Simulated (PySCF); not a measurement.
CHOS, charge +1, singlet, at a GFN2-xTB geometry; DF-MP2/cc-pVDZ run with PySCF.

Starting point, a job that works:

PySCF was given this input:
```python
from pyscf import gto, scf, mp

mol = gto.M(
    atom='''
O    -0.34180530    0.10102109   -1.68704513
C    -0.13121664    0.04098022   -0.58326032
S     0.27585043   -0.09473859    0.97470948
H    -0.89186473    0.46176743    1.40057134
''',
    basis='cc-pvdz',
    charge=1,
    verbose=3,
)

mf = scf.RHF(mol)
mf = mf.density_fit(auxbasis='def2-universal-jkfit')
mf.kernel()

pt = mp.MP2(mf, frozen=7)
pt.kernel()
print('E(MP2) = %.10f' % pt.e_tot)
```

It converges to -510.96950 Eh.

Edit:
```diff
-pt = mp.MP2(mf, frozen=7)
+pt = mp.MP2(mf)
 pt.kernel()
+pt.frozen = 7
 print('E(MP2) = %.10f' % pt.e_tot)
```

### Question
What does the program do after this edit?

### Answer
frozen was set behind kernel(). The run ends without an error, but with the wrong result: -510.98141 Eh against -510.96950 Eh for the correct input (-7.48 kcal/mol). Signs: MP2 correlation energy -0.4455 Eh in place of -0.4336 Eh.

Edit:
```diff
-pt = mp.MP2(mf, frozen=7)
+pt = mp.MP2(mf)
 pt.kernel()
```

### Question
Predict the outcome of the edited job.

### Answer
frozen was left out, so core electrons are correlated in a valence basis. The run ends without an error, but with the wrong result: -510.98141 Eh against -510.96950 Eh for the correct input (-7.48 kcal/mol). Signs: MP2 correlation energy -0.4455 Eh in place of -0.4336 Eh.

Edit:
```diff
-pt = mp.MP2(mf, frozen=7)
+pt = mf.MP2(frozen=7)
 pt.kernel()
```

### Question
Predict the outcome of the edited job.

### Answer
frozen was passed through mf.MP2(...) on a density-fitted mean field. The run ends without an error, but with the wrong result: -510.98141 Eh against -510.96950 Eh for the correct input (-7.48 kcal/mol). Signs: MP2 correlation energy -0.4455 Eh in place of -0.4336 Eh.
